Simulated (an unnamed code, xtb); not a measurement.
Final energies of C2H7ClSi (drawn as C[C@@H]([SiH3])Cl), multiplicity 1 in kcal/mol relative to the start "bond C1-H5 stretched by 1.4 A", each level at its own relaxed geometry (xtb for GFN2-xTB, else the unnamed code in def2-TZVP; the unnamed code runs restricted). A star marks a level that ends at another structure (bonds, symmetry or shape) than PBE0. An optimiser finds the nearest stationary point, so a lower structure may exist.

The structure taken as zero, at PBE0/def2-TZVP:

```xyz
11

C     -1.1816    -0.6814     0.4254
C     -0.4144     0.5026    -0.1242
Si     1.4622     0.2690    -0.1594
Cl    -0.9272     0.8474    -1.8176
H     -0.8946    -0.8563     1.4666
H     -0.9700    -1.5887    -0.1441
H     -2.2584    -0.5023     0.3927
H     -0.6612     1.4074     0.4357
H      1.9451     0.0295     1.2295
H      1.7847    -0.9112    -1.0002
H      2.1155     1.4840    -0.7044
```
Charge 0, spin multiplicity 1.

Some of these ends are very flat (a mode under 20 cm⁻¹), so their symmetry is not resolved and earns no star.

| start | ends at PBE0 as | GFN2-xTB | PBE | PBE0 |
|---|---|---|---|---|
| positions of C1 and Cl4 exchanged | separated C2H6Si + ClH (closest contact Cl···H 3.6 Å), C=C[SiH3].Cl (C1) | 60.1* | 19.1 | 21.0 |
| H10 moved onto C1 | unit of C2H5Cl + H2Si held by a long Si···H bond of 2.01 Å, CCCl.[SiH2] (C1) | 45.2* | 47.6 | 51.0 |
| bond C1-H5 stretched by 1.4 A | same bonds (C1) | 0.0 | 0.0 | 0.0 |

* positions of C1 and Cl4 exchanged, GFN2-xTB: complex of H4Si + C2H2 + ClH (closest contact C···H 2.0 Å), C#C.Cl.[SiH4] (C1).
* H10 moved onto C1, GFN2-xTB: complex of C2H5Cl + H2Si (closest contact Si···Cl 2.8 Å), CCCl.[SiH2] (C1); against PBE0: H–Si 1.48 against 1.52/1.53 Å.

positions of C1 and Cl4 exchanged at PBE0: Distances between the pieces and their soft modes are only loosely converged.
